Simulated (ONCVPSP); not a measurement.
# Pseudopotential generation for Th: ONCV, PBE, scalar-relativistic.

Th, optimised norm-conserving Vanderbilt (ONCV), made with ONCVPSP 4.0.1 (PBE, scalar-relativistic). Core [Xe] 4f14 5d10, reference 5f1 6s2 6p6 6d1 7s2. Waves: 6s+7s: rc 2.80 bohr, ncon 3, nbas 7, qcut 5.1 1/bohr, 2 projectors; 6p: rc 3.05 bohr, ncon 5, nbas 8, qcut 4.2 1/bohr, 2 projectors, debl 3.9 Ha; 6d: rc 4.00 bohr, ncon 4, nbas 9, qcut 3.8 1/bohr, 1 projector; 5f: rc 1.60 bohr, ncon 4, nbas 8, qcut 12.9 1/bohr, 2 projectors, debl 0.5 Ha. Local part: polynomial inside 1.20 bohr (lpopt 5, dvloc0 0 Ha). Core correction: Teter function, fcfact 1.5, rcfact 1.7.

Poles of the logarithmic derivatives, all-electron (AE) and pseudo (PS). s: poles at -1.5, 1.8 (AE) and -1.5, 1.8, 4.4 (PS) Ha. p: poles at -0.7, 2.1 (AE) and -0.7, 0.2, 2.1 (PS) Ha. d: poles at 0.1, 1.5, 3.9 (AE) and -0.5, 0.1, 1.6, 3.8 (PS) Ha. f: poles at 1.3 (AE) and 1.3 (PS) Ha. Test radii: s 2.83, p 3.10, d 4.06, f 1.63 bohr.

* Cutoffs needed: 49 Ha and 58 Ha (the cutoffs (Ha) at which the residual kinetic energy of the hardest occupied pseudo-wave falls to 1 and 0.1 mHa per electron)
* Ghost test: ghosts flagged at negative energy: s at -187.3 eV, d at -13.0 eV; GHOST(+) flagged for p at 4.8 eV; a true bound ghost makes a file unfit for plane-wave use
* Configuration tests: 4 of 4 tests not solved or not reliable
* rms error of d²Exc/dni dnj: 5.78 mHa without and 2.23 mHa with the model core

The ONCVPSP run behind this took 5.6 s of wall time on one thread (processor not recorded).
